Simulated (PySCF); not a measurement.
Job file and geometry (Å, from GFN2-xTB) of an NMR shielding run on SMILES CCNBSC, C3H10BNS, GIAO PBE0/pcSseg-1 NMR shielding, non-relativistic, gas phase (PySCF); density fitting, a coarse starting grid and PySCF grid level 2 are the driver's defaults:

```
$ OMP_NUM_THREADS=1 python probes_run.py task.json out

{"job": {"kind": "nmr", "xc": "PBE0", "basis": "pcSseg-1"}, "charge": 0, "multiplicity": 1}
C     -2.638213    -0.009039     0.733656
C     -1.604124     0.169676    -0.374712
N     -0.559123    -0.829759    -0.294763
B      0.785439    -0.635117    -0.036480
S      1.442905     1.027140     0.216020
C      3.213960     0.668635     0.470751
H     -3.405701     0.755806     0.655023
H     -2.160179     0.074103     1.706451
H     -3.111273    -0.986933     0.661178
H     -1.133829     1.151078    -0.290242
H     -2.097269     0.103511    -1.352681
H     -0.916719    -1.766494    -0.414022
H      1.515180    -1.548947     0.015228
H      3.334265     0.020644     1.333423
H      3.619604     0.195755    -0.418337
H      3.707478     1.618885     0.645579
```

Q: What does the program print?

A: 
```
coarse grid: 13232 points
cycle   1  E = -597.6948309417  dE =  4.589e-01  |g| = 3.722e-01  |ddm| = 3.338e+00
cycle   2  E = -597.6972311301  dE = -2.400e-03  |g| = 3.856e-01  |ddm| = 7.009e-01
cycle   3  E = -597.7320102115  dE = -3.478e-02  |g| = 6.932e-02  |ddm| = 3.357e-01
cycle   4  E = -597.7329522908  dE = -9.421e-04  |g| = 2.787e-02  |ddm| = 7.353e-02
cycle   5  E = -597.7331203133  dE = -1.680e-04  |g| = 4.678e-03  |ddm| = 2.242e-02
cycle   6  E = -597.7331249049  dE = -4.592e-06  |g| = 1.720e-03  |ddm| = 5.502e-03
final grid: 121296 points
cycle   7  E = -597.7677294597  dE = -3.280e-05  |g| = 1.050e-02  |ddm| = 2.604e-02
cycle   8  E = -597.7677138730  dE =  1.559e-05  |g| = 1.317e-02  |ddm| = 1.885e-02
cycle   9  E = -597.7677565986  dE = -4.273e-05  |g| = 1.184e-03  |ddm| = 1.104e-02
cycle  10  E = -597.7677568986  dE = -3.000e-07  |g| = 2.388e-04  |ddm| = 8.872e-04
cycle  11  E = -597.7677569098  dE = -1.115e-08  |g| = 7.040e-05  |ddm| = 2.464e-04
cycle  12  E = -597.7677569110  dE = -1.218e-09  |g| = 2.391e-05  |ddm| = 9.314e-05
cycle  13  E = -597.7677569112  dE = -1.460e-10  |g| = 4.882e-06  |ddm| = 2.550e-05
converged SCF energy = -597.7677569112

GIAO shielding tensors (ppm)
atom      isotropic    diamagn.    paramagn.     s11        s22        s33       span
  0 C      165.940     247.135     -81.195    148.464    163.261    186.095     37.631
  1 C      142.996     245.258    -102.262    120.924    141.588    166.475     45.551
  2 N      134.865     322.647    -187.782     40.746    162.430    201.420    160.673
  3 B       62.284     197.805    -135.522     23.612     59.750    103.488     79.876
  4 S      584.692    1061.310    -476.618    484.994    602.233    666.849    181.855
  5 C      169.549     249.861     -80.313    153.869    164.909    189.868     35.999
  6 H       30.635      27.965       2.670     26.437     27.594     37.875     11.438
  7 H       30.490      30.244       0.246     26.397     29.814     35.260      8.863
  8 H       30.672      28.999       1.673     27.024     28.702     36.289      9.264
  9 H       28.377      32.408      -4.031     22.705     29.803     32.624      9.919
 10 H       28.618      30.035      -1.417     23.403     27.846     34.604     11.202
 11 H       27.864      33.631      -5.767     21.699     28.314     33.580     11.882
 12 H       26.554      32.657      -6.103     24.658     25.370     29.634      4.976
 13 H       29.430      29.726      -0.295     23.767     27.759     36.765     12.998
 14 H       29.430      29.515      -0.085     23.750     27.646     36.896     13.147
 15 H       29.804      28.827       0.977     24.449     27.315     37.649     13.200
```

Size and cost of the density-fitted run: 159 basis functions, 44 s wall time on 1 thread of an Arm Neoverse N1, shared host; peak memory 0.72 GiB.
